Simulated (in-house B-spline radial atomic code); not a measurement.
The outermost shell (largest non-relativistic mean radius) with and without relativity; Dirac values are averaged over j. Computed with an all-electron radial atomic-structure program (B-spline basis): non-relativistic Hartree-Fock and Dirac-Hartree-Fock, averages of the configuration (point nuclei without relativity, finite nuclei with it).

| ion | configuration | outermost shell | radius non-relativistic (bohr) | radius Dirac (bohr) | radius change (%) | level non-relativistic (eV) | level Dirac (eV) | spin-orbit splitting (eV) |
| --- | --- | --- | --- | --- | --- | --- | --- | --- |
| Se | [Ar] 3d10 4s2 4p4 | 4p | 2.3089 | 2.3017 | -0.30853 | -10.681 | -10.653 | 0.41046 |
| Tm | [Xe] 4f13 6s2 | 6s | 4.5774 | 4.2785 | -6.5297 | -4.924 | -5.2872 | - |
| Pu | [Rn] 5f6 7s2 | ? | ? | ? | ? | ? | ? | ? |
| Cm | [Rn] 5f7 6d1 7s2 | ? | ? | ? | ? | ? | ? | ? |
| Rg | [Rn] 5f14 6d10 7s1 | 7s | 4.0523 | 2.6217 | -35.303 | -5.470 | -11.432 | - |

(1) Fill in the row of Pu.

(2) Fill in the row of Cm.

## Answers

(1) outermost shell: 7s; radius non-relativistic (bohr): 5.1773; radius Dirac (bohr): 4.4608; radius change (%): -13.839; level non-relativistic (eV): -4.360; level Dirac (eV): -5.1388.

(2) outermost shell: 7s; radius non-relativistic (bohr): 4.8621; radius Dirac (bohr): 4.0816; radius change (%): -16.053; level non-relativistic (eV): -4.712; level Dirac (eV): -5.8968.

Timing: 10 timed runs behind this needed 0.07 to 2.5 s of wall time each (median 0.86 s), on one thread (processor not recorded).
